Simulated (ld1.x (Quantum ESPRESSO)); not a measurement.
Configuration tests for Sn (Z = 50) (TM)

| Property | Result |
| --- | --- |
| Element | tin (Sn) |
| Generator | ld1.x (Quantum ESPRESSO) 7.5 |
| Type | norm-conserving Troullier–Martins (Kleinman–Bylander form) |
| Functional | BLYP |
| Relativity | fully relativistic |
| Frozen core | [Kr] 4d10 |
| Valence charge | 4 |
| Reference configuration | 5s2 5p2 |
| Partial waves | 5s (bound): rc 1.85 bohr; 5p (bound): rc 2.65 bohr; 5d channel at 0.3 Ry: rc 2.45 bohr |
| Local potential | all-electron potential smoothed inside 1.80 bohr (lloc = -1) |
| Core correction | Bessel-smoothed model core, default radius (core density twice the valence density) |

Open shells are filled in proportion to 2j + 1 (rel_dist='average').

Energies are relative to the spin-unpolarised reference configuration 5s2 5p2; without spin polarisation the order of configurations can differ from experiment. Not all tests gave a result: 1 of 7 tests not solved or not reliable. Left out of the table: 5s1 5p0 (solver errors, printed error -6.1 eV).

| valence configuration | charge | ΔE all-electron (eV) | error AE − PS (meV) |
| --- | --- | --- | --- |
| 5s2 5p1 | +1 | 6.815 | -8.1 |
| 5s2 5p0 | +2 | 20.814 | -74 |
| 5s2 5p1.5 | +0.5 | 2.576 | -1.1 |
| 5s1 5p3 | 0 | 7.000 | -12 |
| 5s2 5p2.3 | -0.3 | -0.820 | -0.1 |
| 5s1 5p2 | +1 | 14.455 | -31 |

Levels in the configuration 5s1 5p2:

| level | all-electron (eV) | pseudo (eV) |
| --- | --- | --- |
| 5s j=1/2 | -18.655 | -18.720 |
| 5p j=1/2 | -11.314 | -11.355 |
| 5p j=3/2 | -10.707 | -10.742 |

Note: ghost state, extra bound levels that the all-electron valence spectrum of the same l lacks: s at -20.3 eV. A true bound ghost makes a file unfit for plane-wave use.

The calculation behind this took 1.7 s of wall time on one thread (processor not recorded).
